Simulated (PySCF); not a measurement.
## Relative stability

The two ends of one reaction step of CH$_{4}$BFS, singlet (PBE0-D4/def2-TZVP).

A:

```
8
angstrom
B 0.6930 -0.4108 -0.2627
F -2.0123 0.2121 -1.5810
S 0.9448 -1.1125 -1.6971
H -1.2134 -0.2186 -1.7948
C 0.4422 0.2529 1.0793
H 0.2741 1.3250 0.9474
H -0.4465 -0.1726 1.5527
H 1.2939 0.1146 1.7507
```

B:

B1  (-0.211, -0.095, -0.432)
F2  (-1.361, 0.130, -1.066)
S3  (1.084, -1.021, -1.284)
H4  (0.403, -1.220, -2.425)
C5  (-0.012, 0.440, 1.018)
H6  (-0.164, 1.524, 1.036)
H7  (-0.775, 0.011, 1.676)
H8  (0.969, 0.220, 1.439)
(Å)

Program: PySCF 2.14 with density fitting (its default auxiliary sets; JK sets also for MP2 and CCSD(T)). Basis: def2-TZVPP. Cores are frozen in the correlated methods. B3LYP uses VWN-RPA correlation.

**Question.** Which structure is lower at CCSD(T), and by how much? (To be estimated.)

**Answer.** Computed: B, by 150.2 kJ/mol (electronic energy, against the other). By their contacts, A is a complex of CH₃BS ([CH3][B][S]) + HF and B is CH₄BFS ([CH3][B]([F])[SH]).

All methods give the same order:

| method | E(B) − E(A) (kJ/mol) |
| --- | --- |
| SPW92 | -172.3 |
| PBE-D4 | -150.1 |
| r2SCAN-D4 | -159.9 |
| PBE0-D4 | -160.0 |
| B3LYP-D4 | -152.6 |
| BHLYP-D4 | -165.8 |
| wB97M-V | -158.7 |
| HF | -168.8 |
| MP2 | -144.1 |
| CCSD | -156.2 |
| CCSD(T) | -150.2 |

No T1 diagnostic of these runs exceeds 0.014.

Labels in which every atom is bracketed show which atoms are joined, not bond orders.

For scale, one of the runs: CCSD(T)/def2-TZVPP, 191 basis functions, launched by `OMP_NUM_THREADS=4 python run.py`. The run took 3.5 min on 4 CPU threads of a Oxide Virtual Turin-like (shared host), with 2.2 GiB of host memory at its peak.
